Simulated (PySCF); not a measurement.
The vertical singlet excitations below were computed for one of the candidates. Level of theory: PySCF 2.14.0, density-fitted response routines, TDDFT PBE0/def2-SVPD, vertical, gas phase, core orbitals frozen in the response. Geometries: GFN2-xTB, one conformer each.

```csv
state,E (eV),λ (nm),f
S1,4.93,251.6,0.0001
S2,5.66,219.0,0.181
S3,6.44,192.7,0.353
S4,6.60,187.8,0.0008
S5,7.38,168.0,0.0009
S6,7.66,161.8,0.0014
```

Orbital energies (eV): HOMO-3 -8.93, HOMO-2 -8.33, HOMO-1 -8.17, HOMO -7.88, LUMO -1.42, LUMO+1 0.92, LUMO+2 1.24.

Question: Which candidate is it? All have the formula C6H8O2.
A. `C=CC(=O)OC1CC1`
B. `O=COC1=CCCC1`
C. `O=COCC1=CCC1`
D. `O=C1C=C[C@H](O)CC1`

Answer: A. Its S1 lies at 4.93 eV; the nearest of the others has S1 at 5.58 eV. S1 is HOMO-1→LUMO (97%). Löwdin shares by element: HOMO carbon 50% or more, oxygen 27% or more (atoms not listed hold the other 23%); LUMO carbon 68% or more, oxygen 12% or more (atoms not listed hold the other 20%). At the same level the other candidates give, for their lowest levels:
- `O=COC1=CCCC1`: 5.58 eV (f 0.139); 5.64 eV (f 0.002); 6.50 eV (f 0.001); 7.08 eV (f 0.002); 7.26 eV (f 0.129); T1 4.10 eV; HOMO -6.93, LUMO -0.47 eV
- `O=COCC1=CCC1`: 5.92 eV (f 0.001); 6.20 eV (f 0.001); 6.82 eV (f 0.001); 7.04 eV (f 0.225); 7.26 eV (f 0.009); T1 4.32 eV; HOMO -7.18, LUMO 0.03 eV
- `O=C1C=C[C@H](O)CC1`: 3.65 eV (f 0.000); 5.39 eV (f 0.083); 6.32 eV (f 0.006); 6.35 eV (f 0.238); 6.48 eV (f 0.001); T1 3.14 eV; HOMO -7.29, LUMO -1.71 eV

Shape of the structure used: `[CH2:1]=[CH:2][C:3](=[O:4])[O:5][CH:6]1[CH2:7][CH2:8]1`: C1–C2–C3–O4 -1°, C2–C3–O5–C6 180°, C3–O5–C6–C7 -144°.
Triplets come from the Tamm–Dancoff approximation.

Timing: 4 timed runs behind this (TDDFT PBE0/def2-SVPD; inputs of 16 atoms) needed 24 to 77 s of wall time each, on one thread of various AMD EPYC and Arm Neoverse processors. The hosts were shared with other jobs, which can slow a run.
